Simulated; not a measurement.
At5+, configuration [Hg] (the NIST ground configuration). Method: scalar-relativistic Kohn-Sham, PBEsol, spin-polarised, spherical densities, point nucleus; computed with a radial shooting solver on a logarithmic mesh with Libxc functionals.

Normalised radial functions P(r) = r R(r), r in bohr:

r,5s
0.001414,0.1383
0.001633,0.1513
0.001886,0.1648
0.002178,0.1788
0.002515,0.1929
0.002928,0.2075
0.003382,0.2207
0.003906,0.2325
0.004511,0.2422
0.005209,0.2488
0.006016,0.2513
0.006948,0.2481
0.008088,0.2371
0.009341,0.2179
0.01079,0.1885
0.01246,0.1477
0.01439,0.0948
0.01662,0.0299
0.01919,-0.0455
0.02234,-0.1327
0.0258,-0.2167
0.0298,-0.2938
0.03441,-0.3531
0.03974,-0.3825
0.0459,-0.3696
0.05301,-0.3048
0.06171,-0.1766
0.07127,-0.0061
0.0823,0.1905
0.09505,0.3780
0.1098,0.5105
0.1268,0.5420
0.1464,0.4403
0.1704,0.1875
0.1968,-0.1460
0.2273,-0.4861
0.2625,-0.7269
0.3032,-0.7739
0.3502,-0.5814
0.4044,-0.1762
0.4708,0.3761
0.5437,0.8773
0.6279,1.2311
0.7252,1.3671
0.8375,1.2857
0.9672,1.0497
1.117,0.7506
1.3,0.4566
1.502,0.2476
1.734,0.1158
2.003,0.0460
2.313,0.0152
2.672,0.0041
3.085,0.0009
3.592,0.0001
4.148,0.0000
4.791,0.0000
5.533,0.0000

5s: eigenvalue -241.40 eV, 4 radial nodes at r = 0.0176, 0.0716, 0.185, 0.425 bohr, <r> = 0.788 bohr, 90 % of the charge inside 1.12 bohr.

Time and hardware: the calculation behind this took 0.4 s (wall time) on one thread (processor not recorded).
